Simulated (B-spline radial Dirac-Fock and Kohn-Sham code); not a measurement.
Calculated with a B-spline atomic structure program, using Dirac-Fock energy differences between relaxed states, corrected for Breit and QED terms. The model has no electron correlation.

Q: Identify the element and charge state from the binding energies below (tabulated ground configuration; the least bound level is included).

```
level  binding energy (eV)
2p1/2              15581.6
   3s               4584.5
3p1/2               4293.5
3d3/2               3359.6
3d5/2               3262.8
4p1/2               1540.3
   4f                924.8
```

A: Tl²⁷⁺: Z = 81 with 54 electrons, [Kr] 4d10 4f8.

Q: An atom or ion in its tabulated ground configuration has these computed binding energies (the last is its least bound level). Which is it?

| level | binding energy (eV) |
| --- | --- |
| K | 8200.4 |
| L1 | 1399.1 |
| L2 | 1266.8 |
| L3 | 1252.0 |
| M1 | 475.3 |
| M2,3 | 440.5 |

A: Co¹⁴⁺: Z = 27 with 13 electrons, [Ne] 3s2 3p1. The hydrogen-like estimate √(E/Ry) = 24.6 for the K level lies 2.4 below Z; the outermost level, at 440.5 eV, fixes the charge.

Q: An atom or ion in its tabulated ground configuration has these computed binding energies (the last is its least bound level). Which is it?

```
level  binding energy (eV)
   2s              29873.7
2p1/2              28932.5
2p3/2              23155.3
   4s               4007.2
4p1/2               3810.5
4d3/2               3081.0
   4f               2630.4
```

A: Fm⁴⁹⁺: Z = 100 with 51 electrons, [Kr] 4d10 4f5.

Q: An atom or ion in its tabulated ground configuration has these computed binding energies (the last is its least bound level). Which is it?

```
level  binding energy (eV)
    K              33670.5
   L1               5693.7
   L2               5353.0
   M1               1550.7
   M2               1410.1
   M4               1108.1
 N2,3                540.9
```

A: I¹⁸⁺: Z = 53 with 35 electrons, [Ar] 3d10 4s2 4p5. The hydrogen-like estimate √(E/Ry) = 49.7 for the K level lies 3.3 below Z (screening lowers it, relativity raises it); the outermost level, at 540.9 eV, fixes the charge.
